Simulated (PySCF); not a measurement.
Gas-phase reaction: 2 In(CH₃)₃.NH₃ + 2 C₅H₈ (cyclic) = 2 In(CH₃)₂NH₂ + 3 C₄H₈ (1-butene)

Method: PySCF energies plus ideal-gas RRHO corrections (1 bar). † marks an energy on the PBE0/def2-TZVP geometry and frequencies; other levels use their own. MP2 and CCSD(T) freeze the core. All species are closed-shell singlets. B3LYP is the form with VWN-RPA correlation. In: scalar-relativistic def2 core potential, no spin-orbit coupling. Adducts (In(CH₃)₃.NH₃) have no counterpoise correction, and HF, PBE, BLYP, B3LYP and PBE0 lack dispersion. In(CH₃)₃.NH₃, In(CH₃)₂NH₂: computed as isolated molecules; such fragments, hydroxides, amides, oligomers or adducts are transient or little studied in the gas. MP2 isn't extrapolated to the basis-set limit. CCSD(T) isn't extrapolated to the basis-set limit.

| level | ΔH°(298 K), kJ |
|---|---|
| B3LYP/def2-TZVP† | ___ |
| BLYP/def2-TZVP† | ___ |
| CCSD(T)/def2-SVP† | 130 |
| HF/def2-TZVP† | 51 |
| MP2/def2-TZVPP† | 130 |
| PBE0/def2-SVP† | 141 |
| PBE0/def2-TZVP | 108 |
| r2SCAN/def2-TZVP† | ___ |
| ωB97M-V/def2-TZVP† | ___ |
| ωB97X-V/def2-TZVP† | 113 |

**Question.** Complete the blanks.

**Answer.** 
- B3LYP/def2-TZVP†, ΔH°(298 K), kJ: 51
- BLYP/def2-TZVP†, ΔH°(298 K), kJ: 24
- r2SCAN/def2-TZVP†, ΔH°(298 K), kJ: 98
- ωB97M-V/def2-TZVP†, ΔH°(298 K), kJ: 111
